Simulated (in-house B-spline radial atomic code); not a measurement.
**Ionising the mendelevium ion Md¹⁸⁺ with different functionals**

Computed with a radial B-spline atomic code at the basis-set limit: scalar-relativistic (spin-free X2C) Hamiltonian, Fermi nucleus of rms radius 5.89206 fm, spin-polarised at highest spin, spherical fractional occupations for the functionals. The ionisation energy is the difference of two self-consistent energies, [Xe] 4f14 5d10 5f3 6s2 → [Xe] 4f14 5d10 5f2 6s2, without Breit or QED terms; ε is the level of the shell that loses the electron (its least bound occupied spin orbital). There is no spin-orbit coupling in this Hamiltonian.

Hybrids are left out here: with spherical fractional occupations of an open shell their exact exchange keeps a self-interaction that integer-occupation calculations don't have.

```json
{"method": "LDA exchange-only", "rung": "LDA", "ΔSCF (eV)": "?", "-ε(5f) (eV)": "?"}
{"method": "RPBE", "rung": "GGA", "ΔSCF (eV)": "?", "-ε(5f) (eV)": "?"}
{"method": "PW91", "rung": "GGA", "ΔSCF (eV)": "368.83", "-ε(5f) (eV)": "355.11"}
{"method": "TPSS", "rung": "meta-GGA", "ΔSCF (eV)": "368.50", "-ε(5f) (eV)": "354.81"}
{"method": "revTPSS", "rung": "meta-GGA", "ΔSCF (eV)": "368.51", "-ε(5f) (eV)": "354.82"}
```

(1) What does RPBE give?

(2) What does LDA exchange-only give?

(3) How do they compare with the NIST value?

Results:

(1) ΔSCF 368.69 eV, and -ε(5f) = 354.98 eV.

(2) ΔSCF 366.77 eV, and -ε(5f) = 353.07 eV.

(3) NIST lists 386 eV ± 20 (tabulated theory, ground level to ground level). Errors run from -19.23 to -17.17 eV; all lie within about twice that uncertainty, so the table can't rank the methods.

Time and hardware: 5 timed runs behind this needed 0.42 to 0.84 s of wall time each (median 0.53 s), on one thread (processor not recorded).
